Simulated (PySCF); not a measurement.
NMR parameters of (HGe)4NH6 adamantane

(HGe)4NH6 adamantane, Ge4H10N6, point group C1.

Geometry:
```
atom   x (Å)   y (Å)   z (Å)
 Ge1  -1.153  -1.065   1.027
  H2  -2.048  -2.005   1.851
  N3   0.537  -1.814   0.805
 Ge4   1.674  -0.807  -0.246
  H5   3.033  -1.497  -0.441
  N6   1.844   0.851   0.550
 Ge7   0.235   1.706   0.858
  H8   0.432   3.027   1.617
  N9  -0.906   0.583   1.806
 N10  -0.548   1.906  -0.793
Ge11  -0.821   0.331  -1.720
 H12  -1.461   0.577  -3.095
 N13  -1.887  -0.714  -0.636
 N14   0.826  -0.491  -1.860
 H15   0.514  -2.798   0.537
 H16   2.442   0.846   1.375
 H17  -0.662   0.495   2.793
 H18  -1.407   2.452  -0.717
 H19  -2.220  -1.561  -1.094
 H20   1.439  -0.009  -2.518
```

GIAO calculations in PySCF on the PBE0-D3(BJ)/def2-SVP structure: isolated species, non-relativistic, equivalent atoms averaged; basis pcSseg-1 (pcSseg-2 on Ge).

Problem. Give the isotropic shieldings (ppm) with B3LYP, PBE, PBE0.

Solution. 
| atoms | environment | B3LYP | PBE | PBE0 |
| --- | --- | --- | --- | --- |
| Ge1/Ge4/Ge7/Ge11 | germanium bonded to 3 N, H | 1249 | 1218 | 1287 |
| N3/N6/N9/N10/N13/N14 | nitrogen bonded to 2 Ge, H | 187.9 | 180.1 | 197.0 |
| H2/H5/H8/H12 | hydrogen on a germanium bonded to 3 N | 25.60 | 25.06 | 25.49 |
| H15/H16/H17/H18/H19/H20 | hydrogen on a nitrogen bonded to 2 Ge | 30.55 | 30.00 | 30.46 |
| HOMO–LUMO gap (eV) | – | 6.84 | 5.09 | 7.33 |

Problem. And the chemical shifts, against references computed in the same way?

Solution. 
```json
{"atoms": "N3/N6/N9/N10/N13/N14", "nucleus, reference": "¹⁵N, NH3", "B3LYP": "75.6", "PBE": "85.0", "PBE0": "68.6"}
{"atoms": "H2/H5/H8/H12", "nucleus, reference": "¹H, TMS", "B3LYP": "5.78", "PBE": "6.14", "PBE0": "5.77"}
{"atoms": "H15/H16/H17/H18/H19/H20", "nucleus, reference": "¹H, TMS", "B3LYP": "0.84", "PBE": "1.19", "PBE0": "0.80"}
```

Problem. Which part of the shielding of Ge1/Ge4/Ge7/Ge11 depends on the functional?

Solution. Diamagnetic: B3LYP 2762, PBE 2763, PBE0 2762 ppm; paramagnetic: B3LYP -1513, PBE -1545, PBE0 -1475 ppm. The diamagnetic part, set mainly by inner electrons, hardly moves; the paramagnetic part goes with low-lying magnetically allowed excitations and carries the spread.

Relativistic effects, spin–orbit coupling among them, are left out; they matter for Ge and for the light atoms bonded to it. The averaged N atoms aren't alike in the static structure (σ from 178 to 199 ppm); the average presumes fast exchange among these sites. Experimental scales use liquid or dissolved standards, which lie at an offset from isolated NH3 (liquid NH3: subtract about 20 ppm).

Wall time of the runs with 20 atoms in the input: B3LYP/pcSseg-1 Ge:pcSseg-2 NMR shielding, 65 s; PBE/pcSseg-1 Ge:pcSseg-2 NMR shielding, 73 s; PBE0/pcSseg-1 Ge:pcSseg-2 NMR shielding, 77 s. They ran on 2 threads of AMD EPYC 9R45. Each time covers all that its run computed. The hosts were shared, so the times are rough.
